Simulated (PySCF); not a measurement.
Species: [Nb(NH3)(CO)5]-, C₅H₃NNbO₅ (charge -1 and singlet state).
Bonds: Nb1–N2, Nb1–C6, Nb1–C8, Nb1–C10, Nb1–C12, Nb1–C14, C6–O7, C8–O9, C10–O11, C12–O13, C14–O15. Hydrogens: H3, H4, H5 on N2.

Computed, not measured: PBE0-D3(BJ)/def2-SVP geometry optimisation, gas phase, def2 core potentials past Kr (PySCF 2.14.0).

Q: What internal coordinates does the optimisation give?

A: 
```tsv
bond	length (bohr)
Nb1–N2	4.584
Nb1–C6	3.851
Nb1–C8 and 3 like bonds	3.983
N2–H3, N2–H4, N2–H5	1.921
C6–O7	2.208
C8–O9 and 3 like bonds	2.198
```

Bonds in one row agree within 0.02 bohr and their mean is given. A selection of angles:
```tsv
angle	degrees
N2–Nb1–C6	179.2
N2–Nb1–C8	93.1
C6–Nb1–C8	87.1
C6–Nb1–C14	86.4
C8–Nb1–C10	174.1
C8–Nb1–C12	89.0
Nb1–N2–H3	110.1
Nb1–N2–H4	111.7
H3–N2–H4	108.1
Nb1–C6–O7	179.8
Nb1–C8–O9	175.6
H5–N2–Nb1	110.7
```

N2 (nitrogen bonded to Nb and 3 H) is tetrahedral (angles from 108.0° to 111.7°). The C–Nb distances run from 2.038 Å (Nb1–C6) to 2.108 Å (Nb1–C14), a spread of 0.070 Å. Nb1 (niobium bonded to 5 C and N) is octahedral (the three widest angles are 179.2°, 174.1° and 173.0°, the others run from 86.4° to 94.2°).

Point group: near Cs, missed by 0.22 Å at most; the miss may be what the optimiser left on a soft mode. Not checked by PBE0-D3(BJ)/def2-SVP frequencies.

The PBE0-D3(BJ)/def2-SVP geometry optimisation behind this (15 atoms in its input) took 5.2 min of wall time on one thread of AMD EPYC 7R43, with a peak memory of 0.96 GiB. The host was shared with other jobs.
